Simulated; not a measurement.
# Match the barriers

Saddle point of CH3BBrClO, closed shell (CH₃BBrClO ([CH3][O][B]([Cl])[Br]) → CH₂BClO ([Cl][B]1[CH2][O]1) + HBr; bonds formed: B1–C4, Br2–H5; bonds broken: B1–Br2, C4–H5), PBE0-D4/def2-TZVP structure:

```csv
atom,x (Å),y (Å),z (Å)
B1,-0.5122,-0.5492,0.1994
Br2,1.6927,-1.3590,0.8956
O3,-0.6251,-0.4285,-1.1360
C4,-0.0502,0.7732,-0.5475
H5,0.8950,0.0101,0.5896
Cl6,-1.5996,-1.0713,1.4432
H7,-0.7358,1.6164,-0.5004
H8,0.9352,1.0083,-0.9440
```

Basis: def2-TZVPP, with def2-QZVPP for the basis limit; cores frozen in the correlated methods. Filled d shells of the heavier atoms are correlated. The def2 sets are not built for correlating such inner shells, so the correlated values are less sure here. Extrapolation: Hartree–Fock as exp(−7.88 √X), correlation as X^−2.97. Four methods, as single points on the PBE0-D4 structures, gave these electronic barriers from the start structure: 66.13, 72.42, 84.15, 96.80 kcal/mol.

Q: The methods were, in alphabetical order, BHLYP-D4, HF, PBE-D4, PBE0-D4. Which gave which? (A judgement: the text doesn't fix the answer.)

A: By the calculation: PBE-D4 66.13; PBE0-D4 72.42; BHLYP-D4 84.15; HF 96.80 kcal/mol. For comparison, CCSD(T) at an estimated basis limit (MP2 extrapolated from triple and quadruple zeta, plus CCSD(T) − MP2 in triple zeta) gives 78.14 kcal/mol.

The T1 diagnostic stays at or below 0.012.

Labels in which every atom is bracketed show which atoms are joined, not bond orders.

For scale, one of the runs: CCSD(T)/def2-TZVPP, 225 basis functions, launched by `dft run in.yaml --threads 8 --pin off --events-out ev --progress --plain --max-ram 19148MiB`. Time: 21 s of wall clock on 8 CPU threads of an Intel Xeon 6975P-C; the host was shared. Peak host memory: 4 GiB.
